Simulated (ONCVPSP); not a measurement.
## Scattering properties, ONCV potential for Tm (Z = 69)

- Element: Tm (Z = 69)
- Generator: ONCVPSP 4.0.1
- Type: optimised norm-conserving Vanderbilt (ONCV)
- Functional: PBE
- Relativity: scalar-relativistic
- Frozen core: [Kr] 4d10 4f12
- Valence charge: 11
- Reference configuration: 5s2 5p6 5d1 6s2
- Partial waves: 5s+6s: rc 1.70 bohr, ncon 4, nbas 7, qcut 6.4 1/bohr, 2 projectors; 5p: rc 1.95 bohr, ncon 3, nbas 6, qcut 6.1 1/bohr, 3 projectors, debl 3.9 Ha; 5d: rc 1.70 bohr, ncon 3, nbas 7, qcut 4.9 1/bohr, local
- Local potential: the d channel
- Core correction: none

The phase is arctan(r·R′/R) of the radial function R(r), unwrapped; energies in Ha, scanned from -4 to 5 Ha. A pole is an energy at which the radial function vanishes at the test radius. The pseudo phase is shifted by a multiple of π to meet the all-electron one at the reference energy, and phase errors are pseudo minus all-electron; the curves can meet again beyond the range given. Levels narrower than the energy grid can be missing from the lists of poles.

Question: For each channel, where are the poles, and over which energies does the pseudopotential scatter like the atom?

Answer:

```tsv
channel	radius (bohr)	reference energy (Ha)	poles, all-electron	poles, pseudo	unbroken range about the reference energy with phases within 0.05 rad	phase error 1 Ha above the reference energy (rad)
s	1.73	-0.17	-1.37	-1.37	the whole range	-0.000
p	1.98	-1.12	-0.52	-0.52	the whole range	-0.000
d	1.73	-0.07	2.40	2.31	below 4.1	-0.003
```

Phases in the d channel:

| E (Ha) | all-electron | pseudo |
| --- | --- | --- |
| -3.98 | 1.291 | 1.288 |
| -3.50 | 1.262 | 1.260 |
| -3.02 | 1.224 | 1.222 |
| -2.54 | 1.172 | 1.169 |
| -2.06 | 1.093 | 1.090 |
| -1.58 | 0.962 | 0.958 |
| -1.10 | 0.709 | 0.705 |
| -0.62 | 0.171 | 0.168 |
| -0.14 | -0.599 | -0.599 |
| 0.34 | -1.068 | -1.069 |
| 0.82 | -1.292 | -1.294 |
| 1.30 | -1.415 | -1.419 |
| 1.78 | -1.496 | -1.501 |
| 2.26 | -1.556 | -1.564 |
| 2.74 | -1.607 | -1.619 |
| 3.22 | -1.655 | -1.675 |
| 3.70 | -1.707 | -1.739 |
| 4.18 | -1.770 | -1.827 |
| 4.66 | -1.859 | -1.978 |

Cost: the ONCVPSP run behind this took 4.5 s of wall time on one thread (processor not recorded).
